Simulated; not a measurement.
Minus the highest occupied eigenvalue as an estimate of the ionisation energy, Fr60+ to Fr79+. The LB94 potential has the -1/r tail that LDA and GGA lack but no energy functional. Calculated with a radial shooting solver on a logarithmic mesh with Libxc functionals: non-relativistic Kohn-Sham, LB94 model potential, spin-polarised, spherical densities, point nucleus; open shells are filled with parallel spins first (spin-orbit coupling, left out, can overturn this in heavy ions); relativity is left out, which matters for an element this heavy.

species  configuration     HOMO  -e(HOMO) (eV)  <r> (bohr)  IE, NIST (eV)    kind
Fr60+         [Ar] 3d9  3d down         6519.1       0.145           6516  theory
Fr61+         [Ar] 3d8  3d down         6675.4       0.144           6678  theory
Fr62+         [Ar] 3d7  3d down         6832.6       0.143           6849  theory
Fr63+         [Ar] 3d6  3d down         6990.7       0.142           7013  theory
Fr64+         [Ar] 3d5    3d up         7184.0       0.141           7172  theory
Fr65+         [Ar] 3d4    3d up         7346.9       0.141           7500  theory
Fr66+         [Ar] 3d3    3d up         7510.8       0.140           7670  theory
Fr67+         [Ar] 3d2    3d up         7675.6       0.139           7850  theory
Fr68+         [Ar] 3d1    3d up         7841.2       0.138           8020  theory
Fr69+             [Ar]       3p         8294.6       0.160           8500  theory
Fr70+     [Ne] 3s2 3p5  3p down         8437.6       0.160           8640  theory
Fr71+     [Ne] 3s2 3p4  3p down         8580.8       0.159           8800  theory
Fr72+     [Ne] 3s2 3p3    3p up         8748.0       0.159           8950  theory
Fr73+     [Ne] 3s2 3p2    3p up         8893.7       0.158           9890  theory
Fr74+     [Ne] 3s2 3p1    3p up         9039.4       0.157          10070  theory
Fr75+         [Ne] 3s2       3s         9337.3       0.167          10420  theory
Fr76+         [Ne] 3s1    3s up         9482.5       0.166          10590  theory
Fr77+             [Ne]       2p          21917      0.0605          22330  theory
Fr78+     [He] 2s2 2p5  2p down          22293      0.0602          22730  theory
Fr79+     [He] 2s2 2p4  2p down          22666      0.0599          23170  theory

Reference values: NIST Atomic Spectra Database (exp. = measured, semi-emp. = semi-empirical, theory = theoretical value adopted there). Relativity is left out here, which matters for elements this heavy. Open shells are spherical and high-spin; term and fine-structure splittings are not resolved. For the highly charged ions the gap to NIST does not measure LB94 alone. Relativity, which these runs lack, binds the s electron of Fr76+ more strongly by about 950 eV (Dirac minus Schroedinger energy of a one-electron ion with the same level; inner penetration adds to it), while NIST minus -e(HOMO) is 1107.5 eV. Steps in the NIST column where removal passes from j = l + 1/2 to j = l - 1/2 have no counterpart in these runs.

Run times: 20 timed runs behind this needed 0.11 to 0.2 s of wall time each (median 0.15 s), on one thread (processor not recorded).
